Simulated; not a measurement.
The same redistribution along the group Sc, Y.

Gas-phase electronic energies from the program, PBE0-D4/def2-TZVP geometries. CBS: MP2 limit from def2 TZ/QZ plus the TZ coupled-cluster correction, frozen cores. Elements past krypton have def2 core potentials. For Sc, Y outer-core shells are correlated without core-valence functions, which leaves a few kJ/mol of doubt a bond. Scalar relativity is left out up to krypton. One conformer a species, not always the lowest.

| reaction | MP2/CBS(def2) (eV) |
| --- | --- |
| `[NH2][Sc]([NH2])[NH2]` + `C[CH]([AlH2])CO` → `[NH2][Sc]([NH2])[OH]` + `C[CH]([AlH2])CN` | -0.94 |
| `[NH2][Y]([NH2])[NH2]` + `C[CH]([AlH2])CO` → `[NH2][Y]([NH2])[OH]` + `C[CH]([AlH2])CN` | -0.95 |

Problem. Give the CCSD(T)/CBS values in the same order. (Estimate.)

Solution. The calculation gave: -0.89, -0.91 eV.

Largest T1 diagnostic: 0.015, for `[NH2][Sc]([NH2])[OH]`.

Wall times of runs on species here: PBE0-D4/def2-TZVP vibrational analysis (4 runs), 76 s to 1.7 min each. They ran on 4 threads of Arm Neoverse V1 or Arm Neoverse V2. Shared hosts; development build.
